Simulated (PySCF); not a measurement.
An unknown is described by computed data only.

Formula: C4H7NS2Si.

- 13C NMR: chemical shifts (computed TMS as zero) by class: 137.4 (1 C), 119.9 (1 C), 118.4 (1 C), 15.2 (1 C) ppm [GIAO PBE0/pcSseg-1]
- Triplet: lowest triplet excitation (Tamm–Dancoff): 3.97 eV [TDA B3LYP/def2-SVPD]
- Dipole: 2.29 D [B3LYP/def2-SVPD]
- Polarisability: 120.0 au [B3LYP/def2-SVPD]
- Rotational structure: rotational constants A, B, C: 2.453, 0.616, 0.508 GHz [GFN2-xTB]
- UV, strongest line: among the 8 lowest singlet transitions: S5 at 5.68 eV (218 nm, f = 0.175) [TDDFT B3LYP/def2-SVPD]

Gas-phase values; electronic properties from PySCF, density fitting. Levels stand in brackets. Geometry: GFN2-xTB, one conformer, isolated molecule. NMR values are class means; diastereotopic atoms form classes of their own.

Task: Propose a structure and show how it fits.

Result: Numbering: `[CH2:1]=[CH:2][S:3][SiH2:4][S:5][CH2:6][C:7]#[N:8]`. Its formula, C4H7NS2Si, gives 3 degrees of unsaturation: 0 rings and 3 π bonds in the structure found. 4 carbons fall into 4 classes; from least to most shielded: alkene CH carbon [C2] (137.4 ppm), nitrile carbon [C7] (119.9 ppm), terminal =CH2 carbon [C1] (118.4 ppm), sp3 carbon bound to sulfur [C6] (15.2 ppm). The optimised geometry has point group C1 and is an asymmetric top. Structure: `C=CS[SiH2]SCC#N`. Computed isomers that give other values at the same levels: `N#C[C@@H]1S[C@H]1CS[SiH3]` (13C chemical shifts (computed TMS as zero) by class: 122.8 (1 C), 44.9 (1 C), 41.7 (1 C), 23.2 (1 C) ppm); `N#C[C@@H]1S[C@@H]1CS[SiH3]` (13C chemical shifts (computed TMS as zero) by class: 124.0 (1 C), 45.3 (1 C), 37.7 (1 C), 22.3 (1 C) ppm); `CSS/C=C\[SiH2]C#N` (13C chemical shifts (computed TMS as zero) by class: 171.1 (1 C), 126.2 (1 C), 120.0 (1 C), 28.7 (1 C) ppm). The assignments are read from this structure; whether some other isomer fits the data as well wasn't checked.

Shape of the structure used: `[CH2:1]=[CH:2][S:3][SiH2:4][S:5][CH2:6][C:7]#[N:8]`: C1–C2–S3–Si4 1°, C2–S3–Si4–S5 179°, S3–Si4–S5–C6 163°, Si4–S5–C6–C7 50°.

Wall-clock times with 15 atoms in the input: PBE0/pcSseg-1 NMR shielding (4 runs), 23 s to 2.2 min each; TDDFT B3LYP/def2-SVPD, 2.5 min. They ran on one thread of Intel Xeon 6975P-C or Intel Xeon at 2.5 GHz. The times give a sense of scale, and aren't a controlled comparison. The hosts were shared, so the times are rough.
